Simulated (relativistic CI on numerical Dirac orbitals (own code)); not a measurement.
## Forbidden lines of Lr⁴⁸⁺

These numbers are calculated, not measured: Dirac-Coulomb-Breit CI, orbitals from a KLI potential per configuration, model QED (radiative potential, 1s self-energy scaled to tabulated hydrogen-like ionisation energies), unscaled Slater integrals (own radial code, finite nucleus).

Configurations in the expansion (outside the closed core [Ar] 3d10): 4s2 4p6 4d10 4f9, 4s2 4p6 4d9 4f10, 4s2 4p5 4d10 4f10, 4s2 4p6 4d10 4f7 5s2, 4s 4p6 4d10 4f10, 4p6 4d10 4f11, 4p6 4d10 4f10 5s, 4p6 4d10 4f9 5s2. Levels of other configurations are missing.

```tsv
λ vac (nm)	Lower	Upper	Type	A (s⁻¹)	gf	Branching (%)
38.850	4s2 4p6 4d10 4f9 4F°_9/2 [2]	4s2 4p6 4d10 4f9 4G°_7/2 [27]	M1	1.12e+04	2.03e-06	13.9
39.645	4s2 4p6 4d10 4f9 4I°_15/2 [1]	4s2 4p6 4d10 4f9 4H°_13/2 [17]	M1	4.55e+04	1.50e-05	81.0
40.452	4s2 4p6 4d10 4f9 4G°_11/2 [3]	4s2 4p6 4d10 4f9 2H°_11/2 [28]	M1	1.05e+04	3.09e-06	37.1
43.702	4s2 4p6 4d10 4f9 4G°_11/2 [3]	4s2 4p6 4d10 4f9 2H°_9/2 [23]	M1	9.61e+03	2.75e-06	80.3
44.959	4s2 4p6 4d10 4f9 4F°_9/2 [2]	4s2 4p6 4d10 4f9 2H°_9/2 [19]	M1	9.70e+04	2.94e-05	72.5
45.524	4s2 4p6 4d10 4f9 4F°_9/2 [2]	4s2 4p6 4d10 4f9 2I°_11/2 [18]	M1	9.34e+03	3.48e-06	7.7
45.526	4s2 4p6 4d10 4f9 4I°_15/2 [1]	4s2 4p6 4d10 4f9 4K°_17/2 [12]	M1	3.68e+04	2.06e-05	99.1
48.074	4s2 4p6 4d10 4f9 4G°_11/2 [3]	4s2 4p6 4d10 4f9 2H°_9/2 [19]	M1	3.26e+04	1.13e-05	24.4
48.721	4s2 4p6 4d10 4f9 4G°_11/2 [3]	4s2 4p6 4d10 4f9 2I°_11/2 [18]	M1	1.11e+05	4.73e-05	91.8
49.479	4s2 4p6 4d10 4f9 2P°_3/2 [4]	4s2 4p6 4d10 4f9 4P°_3/2 [21]	M1	9.49e+04	1.39e-05	69.0
49.973	4s2 4p6 4d10 4f9 4G°_11/2 [3]	4s2 4p6 4d10 4f9 4H°_13/2 [17]	M1	6.92e+03	3.63e-06	12.3
53.450	4s2 4p6 4d10 4f9 4I°_15/2 [1]	4s2 4p6 4d10 4f9 6H°_15/2 [8]	M1	1.59e+05	1.09e-04	100.0
56.159	4s2 4p6 4d10 4f9 2D°_5/2 [5]	4s2 4p6 4d10 4f9 4G°_7/2 [27]	M1	3.78e+04	1.43e-05	46.8
57.072	4s2 4p6 4d10 4f9 4I°_15/2 [1]	4s2 4p6 4d10 4f9 6H°_13/2 [7]	M1	1.78e+05	1.21e-04	93.3
57.496	4s2 4p6 4d10 4f9 4F°_9/2 [2]	4s2 4p6 4d10 4f9 6F°_9/2 [11]	M1	4.05e+04	2.01e-05	23.5
57.619	4s2 4p6 4d10 4f9 2D°_5/2 [5]	4s2 4p6 4d10 4f9 2F°_5/2 [26]	M1	1.02e+04	3.06e-06	57.0
58.663	4s2 4p6 4d10 4f9 4F°_9/2 [2]	4s2 4p6 4d10 4f9 4F°_7/2 [10]	M1	1.81e+05	7.46e-05	97.7
60.574	4s2 4p6 4d10 4f9 2P°_3/2 [4]	4s2 4p6 4d10 4f9 4D°_5/2 [16]	M1	9.00e+04	2.97e-05	86.8
60.986	4s2 4p6 4d10 4f9 4F°_9/2 [2]	4s2 4p6 4d10 4f9 6F°_11/2 [9]	M1	5.36e+04	3.59e-05	67.6
62.691	4s2 4p6 4d10 4f9 4G°_11/2 [3]	4s2 4p6 4d10 4f9 6F°_9/2 [11]	M1	1.27e+05	7.48e-05	73.6
62.744	4s2 4p6 4d10 4f9 2P°_3/2 [4]	4s2 4p6 4d10 4f9 4D°_1/2 [15]	M1	1.58e+05	1.86e-05	100.0
63.148	4s2 4p6 4d10 4f9 2F°_7/2 [6]	4s2 4p6 4d10 4f9 4G°_7/2 [27]	M1	2.91e+04	1.39e-05	36.0
64.537	4s2 4p6 4d10 4f9 2D°_5/2 [5]	4s2 4p6 4d10 4f9 4P°_3/2 [21]	M1	4.24e+04	1.06e-05	30.8
66.863	4s2 4p6 4d10 4f9 4G°_11/2 [3]	4s2 4p6 4d10 4f9 6F°_11/2 [9]	M1	2.55e+04	2.05e-05	32.2
67.573	4s2 4p6 4d10 4f9 2D°_5/2 [5]	4s2 4p6 4d10 4f9 4G°_5/2 [20]	M1	1.02e+05	4.20e-05	77.5
68.976	4s2 4p6 4d10 4f9 2F°_7/2 [6]	4s2 4p6 4d10 4f9 2F°_7/2 [24]	M1	2.27e+04	1.30e-05	64.3
77.955	4s2 4p6 4d10 4f9 2F°_7/2 [6]	4s2 4p6 4d10 4f9 4G°_5/2 [20]	M1	2.62e+04	1.43e-05	19.9
80.565	4s2 4p6 4d10 4f9 6H°_13/2 [7]	4s2 4p6 4d10 4f9 2H°_11/2 [28]	M1	1.24e+04	1.45e-05	43.9
81.244	4s2 4p6 4d10 4f9 4G°_11/2 [3]	4s2 4p6 4d10 4f9 6H°_13/2 [7]	M1	1.27e+04	1.76e-05	6.7
101.81	4s2 4p6 4d10 4f9 2F°_7/2 [6]	4s2 4p6 4d10 4f9 4D°_5/2 [16]	M1	1.34e+04	1.25e-05	12.9
```

Terms are leading LS components. Brackets give the number of a level in order of energy, since labels repeat. The list gives strong lines, with weight on those to low levels, among the lowest 200 of 2768 levels, so that lines to higher ones, which can be the strongest, are missing. Levels whose partners in the same complex of configurations lie outside the list can be far off, and so can their lines. Rates are taken at the computed energies, electric ones in the length gauge.

At this charge energies of transitions that change n are usually good to better than 1 %, and those within a shell (Δn = 0) to a few per cent.

LS names give the leading component of a level, which can be under half, so a name can repeat, a term be missing and a line seem to break the LS rules.

Time and hardware: the calculation behind this needed 1.7 s of wall time on one thread (processor not recorded).
